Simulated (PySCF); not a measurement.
PySCF input (M06-2X/def2-TZVPD):

```python
from pyscf import gto, scf, dft

mol = gto.M(
    atom='''
    K    -0.00000000   -0.00000000   -2.65869666
    I     0.00000000    0.00000000    0.95311767
    ''',
    basis='def2-tzvpd',
    ecp='def2-tzvp',
    charge=1,
    spin=1,
    symmetry='C2v',
    verbose=4,
)

mf = dft.UKS(mol, xc='m062x').density_fit(auxbasis='def2-universal-jkfit')
mf.grids.level = 4
mf.conv_tol = 1e-9
mf.max_cycle = 100
mf.max_memory = 1500
mf.kernel()
if not mf.converged:
    mf = mf.newton()
    mf.kernel(mf.make_rdm1())
mf.analyze()
```

Output:

```
ECP def2-tzvp not found for  K
PySCF version 2.14.0

[INPUT] verbose = 4
[INPUT] num. atoms = 2
[INPUT] num. electrons = 43
[INPUT] charge = 1
[INPUT] spin (= nelec alpha-beta = 2S) = 1
[INPUT] symmetry C2v subgroup None
[INPUT] Mole.unit = angstrom
[INPUT] Symbol           X                Y                Z      unit          X                Y                Z       unit  Magmom
[INPUT]  1 K      0.000000000000   0.000000000000  -2.658696660000 AA    0.000000000000   0.000000000000  -5.024208535696 Bohr   0.0
[INPUT]  2 I      0.000000000000   0.000000000000   0.953117670000 AA    0.000000000000   0.000000000000   1.801131360784 Bohr   0.0

nuclear repulsion = 69.59360371855
point group symmetry = Coov, use subgroup C2v
symmetry origin: [ 0.00000000e+00  0.00000000e+00 -7.87385959e-10]
symmetry axis x: [1. 0. 0.]
symmetry axis y: [0. 1. 0.]
symmetry axis z: [0. 0. 1.]
num. orbitals of irrep A1 = 42
num. orbitals of irrep A2 = 9
num. orbitals of irrep B1 = 22
num. orbitals of irrep B2 = 22
number of shells = 33
number of NR pGTOs = 172
number of NR cGTOs = 95
basis = def2-tzvpd
ecp = def2-tzvp

******** <class 'pyscf.df.df_jk.DFSymAdaptedUKS'> ********
method = DFSymAdaptedUKS
initial guess = minao
damping factor = 0
level_shift factor = 0
DIIS = <class 'pyscf.scf.diis.CDIIS'>
diis_start_cycle = 1
diis_space = 8
diis_damp = 0
SCF conv_tol = 1e-09
SCF conv_tol_grad = None
SCF max_cycles = 100
direct_scf = False
number electrons alpha = 22  beta = 21
XC library pyscf.dft.libxc version 7.1.2
    S. Lehtola, C. Steigemann, M. J. T. Oliveira, and M. A. L. Marques,  SoftwareX 7, 1–5 (2018)
XC functionals = m062x
    Y. Zhao and D. G. Truhlar,  Theor. Chem. Acc. 120, 215 (2008)
    Y. Zhao and D. G. Truhlar,  Theor. Chem. Acc. 120, 215 (2008)
radial grids:
    Treutler-Ahlrichs [JCP 102, 346 (1995); DOI:10.1063/1.469408] (M4) radial grids

becke partition: Becke, JCP 88, 2547 (1988); DOI:10.1063/1.454033
pruning grids: <function nwchem_prune>
grids dens level: 4
symmetrized grids: C2v
atomic radii adjust function: <function treutler_atomic_radii_adjust>
small_rho_cutoff = 0
Freeze 0 electrons in irreps []
    43 free electrons in irreps A1 A2 B1 B2
[...]
beta  HOMO (B2) = -0.473407187169419  LUMO (B1) = -0.299763346703687
  HOMO = -0.473407187169  LUMO = -0.299763346704  gap/eV = 4.72509
Extra cycle  E= -897.363705079927  delta_E= -5.91e-12  |g|= 9.77e-07  |ddm|= 5.02e-06
converged SCF energy = -897.363705079927  <S^2> = 0.75520634  2S+1 = 2.0051996
**** SCF Summaries ****
Total Energy =                        -897.363705079927058
Nuclear Repulsion Energy =              69.593603718549957
One-electron Energy =                -1473.243021168745827
Two-electron Energy =                  506.285712370268811
Two-electron Coulomb Energy =          561.742250882857434
DFT Exchange-Correlation Energy =      -55.456538512588637
HOMO-LUMO gap [eV] =                     4.725089572908352
Wave-function symmetry = B1
alpha occupancy for each irrep:     A1   A2   B1   B2
                                    11    1    5    5
beta  occupancy for each irrep:     A1   A2   B1   B2
                                    11    1    4    5
**** MO energy ****
alpha MO #1 (A1 #1), energy= -131.283612587486 occ= 1
alpha MO #2 (A1 #2), energy= -13.8149522564666 occ= 1
alpha MO #3 (B1 #1), energy= -11.1272132732736 occ= 1
alpha MO #4 (B2 #1), energy= -11.1271863534375 occ= 1
alpha MO #5 (A1 #3), energy= -11.1270709114123 occ= 1
alpha MO #6 (A1 #4), energy= -7.27866300855145 occ= 1
alpha MO #7 (B1 #2), energy= -5.27870121204741 occ= 1
alpha MO #8 (A1 #5), energy= -5.25935650438795 occ= 1
alpha MO #9 (B2 #2), energy= -5.25812352412744 occ= 1
alpha MO #10 (A1 #6), energy= -2.24650679062032 occ= 1
alpha MO #11 (B1 #3), energy= -2.24131304320235 occ= 1
alpha MO #12 (A2 #1), energy= -2.24015397100926 occ= 1
alpha MO #13 (A1 #7), energy= -2.2235030394322 occ= 1
alpha MO #14 (B2 #3), energy= -2.22347170707402 occ= 1
alpha MO #15 (A1 #8), energy= -1.7108538718136 occ= 1
alpha MO #16 (B1 #4), energy= -1.03702930917704 occ= 1
alpha MO #17 (B2 #4), energy= -1.03676184684798 occ= 1
alpha MO #18 (A1 #9), energy= -1.0361165599056 occ= 1
alpha MO #19 (A1 #10), energy= -0.954975247432504 occ= 1
alpha MO #20 (B1 #5), energy= -0.530976496188762 occ= 1
alpha MO #21 (A1 #11), energy= -0.502403186751522 occ= 1
alpha MO #22 (B2 #5), energy= -0.492152049612619 occ= 1
alpha MO #23 (A1 #12), energy= -0.184346483900588 occ= 0
alpha MO #24 (B1 #6), energy= -0.127723964101698 occ= 0
alpha MO #25 (B2 #6), energy= -0.126475119330888 occ= 0
alpha MO #26 (A1 #13), energy= -0.115751057489179 occ= 0
alpha MO #27 (A1 #14), energy= -0.0765861826378765 occ= 0
alpha MO #28 (B1 #7), energy= -0.0757883209214363 occ= 0
alpha MO #29 (A1 #15), energy= -0.0736240730680998 occ= 0
alpha MO #30 (A2 #2), energy= -0.073605215420312 occ= 0
alpha MO #31 (B2 #7), energy= -0.0734648795468669 occ= 0
alpha MO #32 (A1 #16), energy= -0.0661254557326216 occ= 0
alpha MO #33 (B1 #8), energy= -0.0607298341200071 occ= 0
alpha MO #34 (B2 #8), energy= -0.0568929052196729 occ= 0
alpha MO #35 (A1 #17), energy= -0.0380965114049807 occ= 0
alpha MO #36 (B1 #9), energy= -0.0350647851461972 occ= 0
alpha MO #37 (B2 #9), energy= -0.0341312847231308 occ= 0
alpha MO #38 (A1 #18), energy= -0.0264951306499235 occ= 0
alpha MO #39 (A1 #19), energy= -0.00767604294616364 occ= 0
alpha MO #40 (A2 #3), energy= -0.00697830736801608 occ= 0
alpha MO #41 (A1 #20), energy= 0.00347180784559609 occ= 0
alpha MO #42 (B1 #10), energy= 0.0418126645772823 occ= 0
alpha MO #43 (B2 #10), energy= 0.046962322682683 occ= 0
alpha MO #44 (A1 #21), energy= 0.0644264127976744 occ= 0
alpha MO #45 (A1 #22), energy= 0.119406619466942 occ= 0
alpha MO #46 (A2 #4), energy= 0.119428520807745 occ= 0
alpha MO #47 (B1 #11), energy= 0.130988503647245 occ= 0
alpha MO #48 (B2 #11), energy= 0.131530609317565 occ= 0
alpha MO #49 (A1 #23), energy= 0.13790047105455 occ= 0
alpha MO #50 (B1 #12), energy= 0.158468004537038 occ= 0
alpha MO #51 (B2 #12), energy= 0.160908957172767 occ= 0
alpha MO #52 (A1 #24), energy= 0.229863852538812 occ= 0
alpha MO #53 (A2 #5), energy= 0.234206584530327 occ= 0
alpha MO #54 (B1 #13), energy= 0.255363269126713 occ= 0
alpha MO #55 (A1 #25), energy= 0.257307482574361 occ= 0
alpha MO #56 (B2 #13), energy= 0.267417981893834 occ= 0
alpha MO #57 (A1 #26), energy= 0.270391165828809 occ= 0
alpha MO #58 (A1 #27), energy= 0.493624066198505 occ= 0
alpha MO #59 (B1 #14), energy= 0.512242898891838 occ= 0
alpha MO #60 (B2 #14), energy= 0.512736311206584 occ= 0
alpha MO #61 (A1 #28), energy= 0.543519753546126 occ= 0
alpha MO #62 (B1 #15), energy= 0.731219250687513 occ= 0
alpha MO #63 (B2 #15), energy= 0.73774440687097 occ= 0
alpha MO #64 (A1 #29), energy= 0.739779570699604 occ= 0
alpha MO #65 (A2 #6), energy= 0.74948932353112 occ= 0
alpha MO #66 (B1 #16), energy= 0.751450646934948 occ= 0
alpha MO #67 (B2 #16), energy= 0.774435096566002 occ= 0
alpha MO #68 (A1 #30), energy= 0.781946226879507 occ= 0
alpha MO #69 (A1 #31), energy= 0.824709057877069 occ= 0
alpha MO #70 (A1 #32), energy= 1.002833906702 occ= 0
alpha MO #71 (A2 #7), energy= 1.00283566425409 occ= 0
alpha MO #72 (B1 #17), energy= 1.01019600154169 occ= 0
alpha MO #73 (B2 #17), energy= 1.0109096440968 occ= 0
alpha MO #74 (A1 #33), energy= 1.03541840707333 occ= 0
alpha MO #75 (B1 #18), energy= 1.07182013959725 occ= 0
alpha MO #76 (B2 #18), energy= 1.10962503378815 occ= 0
alpha MO #77 (A1 #34), energy= 1.22642853098544 occ= 0
alpha MO #78 (A1 #35), energy= 1.36335638308921 occ= 0
alpha MO #79 (A2 #8), energy= 1.36501724240562 occ= 0
alpha MO #80 (B1 #19), energy= 1.38255648090336 occ= 0
alpha MO #81 (B2 #19), energy= 1.41239391898517 occ= 0
alpha MO #82 (A1 #36), energy= 1.44072865424159 occ= 0
alpha MO #83 (B1 #20), energy= 2.96606967217454 occ= 0
alpha MO #84 (B2 #20), energy= 2.96941636608191 occ= 0
alpha MO #85 (A1 #37), energy= 2.97113358313291 occ= 0
alpha MO #86 (A2 #9), energy= 2.97726908737228 occ= 0
alpha MO #87 (B1 #21), energy= 2.97873348741652 occ= 0
alpha MO #88 (B2 #21), energy= 2.99381010831292 occ= 0
alpha MO #89 (A1 #38), energy= 3.00022901249546 occ= 0
alpha MO #90 (A1 #39), energy= 4.14480623405522 occ= 0
alpha MO #91 (B1 #22), energy= 34.3320953794788 occ= 0
alpha MO #92 (B2 #22), energy= 34.3428206495653 occ= 0
alpha MO #93 (A1 #40), energy= 34.4225520402348 occ= 0
alpha MO #94 (A1 #41), energy= 42.5665594795729 occ= 0
alpha MO #95 (A1 #42), energy= 117.378397729793 occ= 0
beta  MO #1 (A1 #1), energy= -131.283633460284 occ= 1
beta  MO #2 (A1 #2), energy= -13.8149678367658 occ= 1
beta  MO #3 (B1 #1), energy= -11.1272168379113 occ= 1
beta  MO #4 (B2 #1), energy= -11.1272006598763 occ= 1
beta  MO #5 (A1 #3), energy= -11.1271060522675 occ= 1
beta  MO #6 (A1 #4), energy= -7.27540090636529 occ= 1
beta  MO #7 (B1 #2), energy= -5.26856068458363 occ= 1
```
